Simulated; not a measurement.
Reactions of C₄H₁₁Al, SMILES `C[CH2][AlH][CH2]C`.

Program: an electronic-structure code. Geometries: PBE0-D4/def2-TZVP. ΔE: electronic, gas phase. CBS: MP2 limit from def2 TZ/QZ plus the TZ coupled-cluster correction, frozen cores. This one scheme is used for every species. DFT in def2-TZVPP. def2 core potentials past Kr. For Ge, I, Se, Te outer-core shells are correlated without core-valence functions, which leaves a few kJ/mol of doubt a bond. Scalar relativity is left out up to krypton. Each species was taken in one conformer, which may not be the lowest.

```json
{"reaction": "`C[CH2][AlH][CH2]C` + `CC(C)[TeH]` → `C[CH2][AlH][TeH]` + `CCC(C)C`", "CCSD(T)/CBS(def2) (kcal/mol)": "?"}
{"reaction": "`C[CH2][AlH][CH2]C` + `CSC=O` → `C[CH2][AlH][CH3]` + `CCSC=O`", "CCSD(T)/CBS(def2) (kcal/mol)": "-5.8"}
{"reaction": "`C[CH2][AlH][CH2]C` + `[F][Al]([SiH3])[SH]` → `C[CH2][AlH][SH]` + `C[CH2][Al]([F])[SiH3]`", "CCSD(T)/CBS(def2) (kcal/mol)": "-3.2"}
{"reaction": "`C[CH2][AlH][CH2]C` + `C[SiH2]O` → `CCO[SiH2]C` + `C[CH2][AlH2]`", "CCSD(T)/CBS(def2) (kcal/mol)": "16.1"}
{"reaction": "`C[CH2][AlH][CH2]C` + `C#C[SiH](Cl)Cl` → `C#[C][AlH][CH2]C` + `CC[SiH](Cl)Cl`", "CCSD(T)/CBS(def2) (kcal/mol)": "-13.3"}
{"reaction": "`C[CH2][AlH][CH2]C` + `[SiH3]BS[SiH3]` → `C[CH2][AlH][SiH3]` + `CCBS[SiH3]`", "CCSD(T)/CBS(def2) (kcal/mol)": "-8.0"}
{"reaction": "`C[CH2][AlH][CH2]C` + `C=NB(C)F` → `C=[N][AlH][CH2]C` + `CCB(C)F`", "CCSD(T)/CBS(def2) (kcal/mol)": "?"}
{"reaction": "`C[CH2][AlH][CH2]C` + `[SiH3]I` → `C[CH2][AlH][I]` + `CC[SiH3]`", "CCSD(T)/CBS(def2) (kcal/mol)": "-22.0"}
{"reaction": "`C[CH2][AlH][CH2]C` + `[AlH2][Se][SiH3]` → `C[CH2][AlH][AlH2]` + `CC[Se][SiH3]`", "CCSD(T)/CBS(def2) (kcal/mol)": "38.5"}
{"reaction": "`C[CH2][AlH][CH2]C` + `C[O][GeH]([OH])[Cl]` → `C[O][GeH]([Cl])[O]C` + `C[CH2][AlH][CH3]`", "CCSD(T)/CBS(def2) (kcal/mol)": "?"}
```

Task: Fill in the missing values. (An estimate is asked.)

Result: Computed: `C[CH2][AlH][CH2]C` + `CC(C)[TeH]` → `C[CH2][AlH][TeH]` + `CCC(C)C`: -34.5 kcal/mol; `C[CH2][AlH][CH2]C` + `C=NB(C)F` → `C=[N][AlH][CH2]C` + `CCB(C)F`: -5.1 kcal/mol; `C[CH2][AlH][CH2]C` + `C[O][GeH]([OH])[Cl]` → `C[O][GeH]([Cl])[O]C` + `C[CH2][AlH][CH3]`: +8.5 kcal/mol.

Largest T1 diagnostic: 0.016, for `CSC=O`.

Wall-clock times of runs on species here (5 to 17 atoms): PBE0-D4/def2-TZVPP single point (30 runs), 1.5 to 21 s each on 2 to 4 threads, plus one NVIDIA H100 GPU for 3 of the runs; PBE0-D4/def2-TZVP relaxation (30 runs), 9.5 s to 2.7 min each on 2 to 4 threads, plus one NVIDIA H100 GPU for 3 of the runs; CCSD(T)/def2-TZVPP single point (30 runs), 8.5 s to 17 min each on 2 to 4 threads, plus one NVIDIA H100 GPU for 4 of the runs; PBE0-D4/def2-TZVP vibrational analysis (21 runs), 46 s to 6.4 min each on 2 to 4 threads. They ran on various AMD EPYC, Arm Neoverse and Intel Xeon processors (where recorded). Some hosts and some GPUs were shared, and the program was a development build.
